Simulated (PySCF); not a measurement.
Predicted microwave data (PBE0-D3(BJ)/def2-SVP geometry optimisation, gas phase (PySCF)) for one isomer of C5H8Si:

- Rotational constants: A = 4804, B = 2758, C = 1809 MHz
- Dipole components: |μa| = 0.43 D, |μb| = 0.42 D, |μc| = 0.02 D
- Inertial defect: -9.04 u·Å²
- κ: -0.37

Question: Which candidate fits, each taken in the one conformer that was computed?
A. `[CH:1]#[C:2][CH2:3][SiH:4]1[CH2:5][CH2:6]1` with C2–C3–Si4–C5 152°
B. `CC1=CC=C[SiH2]1`
C. `C[SiH]1C=CC=C1`

Answer: B. It is CC1=CC=C[SiH2]1, an asymmetric top. The candidates at the same level (rigid rotor, commonest isotopes):

| SMILES | A (MHz) | B (MHz) | C (MHz) | μa (D) | μb (D) | μc (D) | Δ (u·Å²) | point group | rotor |
| --- | --- | --- | --- | --- | --- | --- | --- | --- | --- |
| C#CC[SiH]1CC1 | 8163 | 1454 | 1380 | 0.33 | 0.45 | 0.24 | -43.19 | C1 | near-prolate asymmetric top |
| C[SiH]1C=CC=C1 | 5370 | 2467 | 1953 | 0.18 | 0.00 | 0.59 | -40.26 | Cs | asymmetric top |
| CC1=CC=C[SiH2]1 | 4804 | 2758 | 1809 | 0.43 | 0.42 | 0.02 | -9.04 | near Cs | asymmetric top |

`C#CC[SiH]1CC1` has A 70 % too high; `C[SiH]1C=CC=C1` has A 12 % too high. No structure here is proved a minimum.

Run times: 3 timed runs behind this (PBE0-D3(BJ)/def2-SVP geometry optimisation; inputs of 14 atoms) needed 40 to 85 s of wall time each, on one thread of Arm Neoverse V1. The hosts were shared with other jobs.
